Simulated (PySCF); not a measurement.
Here is a job for PySCF.
```python
from pyscf import gto, scf, dft, solvent

mol = gto.Mole()
mol.atom = '''
    F    -0.00000000   -0.00000000   -1.11677957
    S     0.00000000    0.00000000    0.62818851
'''
mol.basis = '6-31g*'
mol.charge = -1
mol.verbose = 3
mol.build()

mf = dft.RKS(mol)
mf.xc = 'pbe0'
mf = mf.ddCOSMO()
mf.with_solvent.eps = 7.4257
mf.kernel()
```

Estimate the nuclear repulsion energy that PBE0/6-31G*, ddCOSMO(tetrahydrofuran) in PySCF returns for this input.

43.6693 Eh

Predict the HOMO energy from PBE0/6-31G*, ddCOSMO(tetrahydrofuran).

-4.21 eV
